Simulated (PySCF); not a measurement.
Compound: Ti(C5H4Me)I3, C₆H₇I₃Ti (singlet state).
Structure used (PBE0-D3(BJ)/def2-SVP), in Å, numbered top down from 1:
```xyz
17
C6H7I3Ti angstrom
Ti    -0.3607   -0.4121   -1.3388
C      0.3972    0.4871    0.6872
C      1.3136    1.6626    0.7304
C     -1.0241    0.5223    0.6974
C     -1.5090   -0.8035    0.6409
C     -0.3902   -1.6759    0.6129
C      0.7781   -0.8829    0.6489
H      2.2805    1.4281    0.2649
H      1.4985    1.9582    1.7759
H      0.8774    2.5246    0.2063
H     -1.6348    1.4222    0.7215
H     -2.5545   -1.1023    0.5875
H     -0.4281   -2.7613    0.5412
H      1.8014   -1.2523    0.6261
I      1.9611   -0.6272   -2.4656
I     -1.2899    1.7713   -2.3759
I     -1.7451   -2.2595   -2.5004
```

Method: PBE0-D3(BJ)/def2-SVP geometry optimisation, gas phase, def2 core potentials past Kr in PySCF.

(1) Which atoms are bound to Ti1, and at what distances?

(2) List the angles at Ti1, the widest 15.

(3) Describe the arrangement about Ti1 in numbers.

(4) What are the other bond lengths?

(5) Give some angles away from the centre.

(6) What are the rotational constants (commonest isotopes, rigid rotor)?

Answers

(1) 8 atoms: C5 2.322 Å, C6 2.325 Å, C4 2.337 Å, C7 2.339 Å, C2 2.343 Å, I17 2.584 Å, I16 2.590 Å, I15 2.590 Å. The nearest atom not counted as bound is H12, at 3.00 Å (others tie with it).

(2) 
```tsv
angle	degrees	distance of the outer atoms (Å)
C2–Ti1–I17	146.8	4.72
C5–Ti1–I15	143.2	4.66
C6–Ti1–I16	142.2	4.65
C7–Ti1–I16	133.2	4.52
C4–Ti1–I15	131.8	4.50
C4–Ti1–I17	121.7	4.30
C7–Ti1–I17	119.9	4.26
C6–Ti1–I15	109.4	4.01
C5–Ti1–I16	107.8	3.97
I16–Ti1–I17	103.3	4.06
I15–Ti1–I17	103.0	4.05
I15–Ti1–I16	102.6	4.04
C2–Ti1–I16	98.0	3.73
C2–Ti1–I15	96.8	3.69
C5–Ti1–I17	89.9	3.47
```

(3) Angles from 35.3° to 146.8°. Some of the bound atoms are bonded to each other. The Ti–C distances aren't all alike: 2.322 to 2.343 Å.

(4) C2–C3 1.491 Å; C2–C4, C2–C7 1.422 Å; C4–C5, C6–C7 1.413 Å; C5–C6 1.419 Å. (A selection.)

(5) Ti1–C2–C3 121.8°, Ti1–C2–C4 72.1°, C3–C2–C4 126.5°, C3–C2–C7 126.5°, C4–C2–C7 107.0°, Ti1–C4–C2 72.5°, Ti1–C4–C5 71.8°, C2–C4–C5 108.6°, Ti1–C5–C4 72.9°, Ti1–C5–C6 72.4°.

(6) A = 292.9, B = 271.9, C = 217.7 MHz: an asymmetric top.

Point group: near Cs, missed by 0.13 Å at most; the miss may be what the optimiser left on a soft mode. Charge 0, singlet. PBE0-D3(BJ)/def2-SVP frequencies: not computed here.

On an AMD EPYC 9R45 with 2 threads, shared host with 96 logical CPUs at a one-minute load of 67, this took 4.3 min wall, 10 min CPU and 1.9 GiB of memory at its peak. These figures are those of the optimisation.
